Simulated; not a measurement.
Neutral platinum, configuration [Xe] 4f14 5d9 6s1. Calculated with a radial shooting solver on a logarithmic mesh with Libxc functionals: scalar-relativistic Kohn-Sham, PBEsol, spin-polarised, spherical densities, point nucleus; open shells are filled with parallel spins first (spin-orbit coupling, left out, can overturn this in heavy ions).

Unscreened Slater integrals over Kohn-Sham orbitals (hartree). They are taken over the spin-up orbitals.

| integral | value |
|---|---|
| F0(6s,6s) | 0.31374 |
| F0(6s,5d) | 0.37264 |
| G2(6s,5d) | 0.096436 |
| F0(6s,5p) | 0.39674 |
| G1(6s,5p) | 0.025644 |
| F0(6s,4f) | 0.41580 |
| G3(6s,4f) | 0.0094616 |
| F0(5d,5d) | 0.53667 |
| F2(5d,5d) | 0.26899 |
| F4(5d,5d) | 0.17508 |
| F0(5d,5p) | 0.63531 |
| F2(5d,5p) | 0.30030 |
| G1(5d,5p) | 0.35387 |
| G3(5d,5p) | 0.21735 |
| F0(5d,4f) | 0.71343 |
| F2(5d,4f) | 0.15450 |
| F4(5d,4f) | 0.070371 |
| G1(5d,4f) | 0.049711 |
| G3(5d,4f) | 0.046365 |
| G5(5d,4f) | 0.036966 |
| F0(5p,5p) | 0.81416 |
| F2(5p,5p) | 0.43772 |
| F0(5p,4f) | 1.0047 |
| F2(5p,4f) | 0.31153 |
| G2(5p,4f) | 0.12051 |
| G4(5p,4f) | 0.10131 |
| F0(4f,4f) | 1.7738 |
| F2(4f,4f) | 0.87703 |
| F4(4f,4f) | 0.55759 |
| F6(4f,4f) | 0.40331 |

Derived for the open shells (J is the average intra-shell exchange parameter used in DFT+U). 5d: Racah B = F2/49 - 5 F4/441 = 0.003505 hartree, C = 35 F4/441 = 0.01390 hartree, C/B = 3.96, F4/F2 = 0.651, J = (F2 + F4)/14 = 0.03172 hartree.

Time and hardware: the run behind this needed 0.33 s of wall time on one thread of Arm Neoverse V2. The host was shared, so the time is rough.
